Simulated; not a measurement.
All-electron atom: Ra LIV in [Ar] 3d10 4s2 4p5.

All-electron calculation, Dirac Kohn-Sham, PBE, spin-unpolarised, spherical densities, point nucleus; open shells are shared between the two j in proportion to 2j + 1. Program: a radial shooting solver on a logarithmic mesh with Libxc functionals.

Energy parts (eV):
| part | energy |
|---|---|
| total | -623576.79 |
| kinetic | 759064.34 |
| electron-nucleus | -1489181.25 |
| Hartree | 115403.54 |
| exchange-correlation | -8863.42 |

Orbitals (lengths in bohr, moments of r in powers of bohr):
1s1/2: occ. 2; eigenvalue (eV) -106929.1; <r> 0.01455
2s1/2: occ. 2; eigenvalue (eV) -21984.92; <r> 0.06034
2p1/2: occ. 2; eigenvalue (eV) -21278.94; <r> 0.04915
2p3/2: occ. 4; eigenvalue (eV) -18195.68; <r> 0.05880
3s1/2: occ. 2; eigenvalue (eV) -7501.126; <r> 0.1549
3p1/2: occ. 2; eigenvalue (eV) -7191.091; <r> 0.1457
3p3/2: occ. 4; eigenvalue (eV) -6463.899; <r> 0.1621
3d3/2: occ. 4; eigenvalue (eV) -5982.388; <r> 0.1398
3d5/2: occ. 6; eigenvalue (eV) -5829.685; <r> 0.1447
4s1/2: occ. 2; eigenvalue (eV) -3577.641; <r> 0.3099
4p1/2: occ. 1.66667; eigenvalue (eV) -3441.041; <r> 0.3050
4p3/2: occ. 3.33333; eigenvalue (eV) -3197.119; <r> 0.3287

The highest occupied level is 4p3/2 at -3197.1 eV. Summed over all electrons, <r^2> = 1.297 bohr^2, which gives a Langevin (diamagnetic) susceptibility term of -1.03 x 10^-6 cm^3/mol. For comparison, the ionisation energy in NIST's Atomic Spectra Database is 3224 eV (theoretical). In exact Kohn-Sham theory the highest level is minus the ionisation energy, but local and semilocal functionals leave it too shallow, through self-interaction and a potential that decays too fast; potentials with the right tail come closer. The density falls to 0.001 e/bohr^3 at r = 0.84 bohr.

Beside tabulated values, note that spin-unpolarised runs miss the spin-polarisation part of the exchange energy of open shells.

Run time: the run behind this took 0.1 s of wall time on one thread (processor not recorded).
